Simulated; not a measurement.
Cl₂F₄Ga₂, singlet, at a GFN2-xTB geometry (such geometries of metal compounds can be far from the true shape).

Here is a job for the program.
Input:
```yaml
crystal:
  periodic: [false, false, false]
  atoms:
    - {symbol: Ga, position_ang: [1.48853593, -0.00140692, -0.00941002]}
    - {symbol: Ga, position_ang: [-1.48853593, 0.00140692, 0.00941002]}
    - {symbol: Cl, position_ang: [0.00163966, 1.67292292, 0.00924832]}
    - {symbol: F, position_ang: [2.46114585, -0.02111287, 1.43230365]}
    - {symbol: F, position_ang: [2.44287632, 0.01647775, -1.46330522]}
    - {symbol: Cl, position_ang: [-0.00163966, -1.67292292, -0.00924832]}
    - {symbol: F, position_ang: [-2.44285519, 0.00508666, 1.46342443]}
    - {symbol: F, position_ang: [-2.46116699, -0.00045154, -1.43242286]}
basis:
  gaussian:
    orbitals: pcseg-2
hamiltonian:
  xc: b3lyp
```

Estimate the number of basis functions that B3LYP/pcseg-2 run with an electronic-structure code returns for this input.

274

What is the computed total energy (B3LYP/pcseg-2)?

-5170.2152 Eh

Roughly what does it cost on one core?

roughly 20 core-seconds.
